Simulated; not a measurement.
Sg I, configuration [Rn] 5f14 6d4 7s2.

Calculated with a radial shooting solver on a logarithmic mesh with Libxc functionals: Dirac Kohn-Sham, PBE, spin-unpolarised, spherical densities, finite nucleus; open shells are shared between the two j in proportion to 2j + 1; Fermi nuclear charge, rms radius 5.97 fm (estimated from 0.836 A^(1/3) + 0.57 fm).

Energy parts (hartree):
total: -40745.5784
kinetic: 54957.2766
electron-nucleus: -109882.3428
Hartree: 14808.3184
exchange-correlation: -628.8305

Orbitals (lengths in bohr, moments of r in powers of bohr; r(max) is where P^2 peaks):
orbital	occ.	eigenvalue (hartree)	r(max)	small-component weight
1s1/2	2	-6067.904	0.006081	1.79e-01
2s1/2	2	-1200.647	0.03845	4.35e-02
2p1/2	2	-1166.440	0.02596	4.40e-02
2p3/2	4	-873.5220	0.03692	3.45e-02
3s1/2	2	-316.3427	0.1098	1.52e-02
3p1/2	2	-299.9736	0.1004	1.53e-02
3p3/2	4	-230.0533	0.1218	1.25e-02
3d3/2	4	-204.3930	0.09254	1.24e-02
3d5/2	6	-191.6464	0.09793	1.17e-02
4s1/2	2	-87.22705	0.2432	5.83e-03
4p1/2	2	-79.39353	0.2377	5.74e-03
4p3/2	4	-59.92540	0.2774	4.66e-03
4d3/2	4	-47.66083	0.2636	4.44e-03
4d5/2	6	-44.34226	0.2741	4.20e-03
4f5/2	6	-28.19611	0.2262	3.85e-03
4f7/2	8	-27.24389	0.2307	3.76e-03
5s1/2	2	-21.12301	0.4890	2.12e-03
5p1/2	2	-17.74888	0.4958	2.01e-03
5p3/2	4	-12.44436	0.5727	1.58e-03
5d3/2	4	-7.51994	0.5985	1.35e-03
5d5/2	6	-6.74910	0.6214	1.26e-03
6s1/2	2	-3.30029	1.001	5.54e-04
6p1/2	2	-2.20724	1.067	4.63e-04
6p3/2	4	-1.28729	1.277	3.09e-04
5f5/2	6	-1.14985	0.6977	8.01e-04
5f7/2	8	-1.01395	0.7122	7.63e-04
7s1/2	2	-0.25247	2.539	6.68e-05
6d3/2	1.6	-0.16835	1.676	1.29e-04
6d5/2	2.4	-0.11778	1.800	1.05e-04

The highest occupied level is 6d5/2 at -3.205 eV. For comparison, the ionisation energy in NIST's Atomic Spectra Database is 7.8 eV (semi-empirical). In exact Kohn-Sham theory the highest level is minus the ionisation energy, but local and semilocal functionals leave it too shallow, through self-interaction and a potential that decays too fast; potentials with the right tail come closer. The electron density at the nucleus is 2.053e+07 e/bohr^3. Summed over all electrons, <r^2> = 86.57 bohr^2, which gives a Langevin (diamagnetic) susceptibility term of -68.6 x 10^-6 cm^3/mol. The density falls to 0.001 e/bohr^3 at r = 4.82 bohr.

Beside tabulated values, note that spin-unpolarised runs miss the spin-polarisation part of the exchange energy of open shells.

Cost: the calculation behind this needed 0.19 s on one thread (processor not recorded).
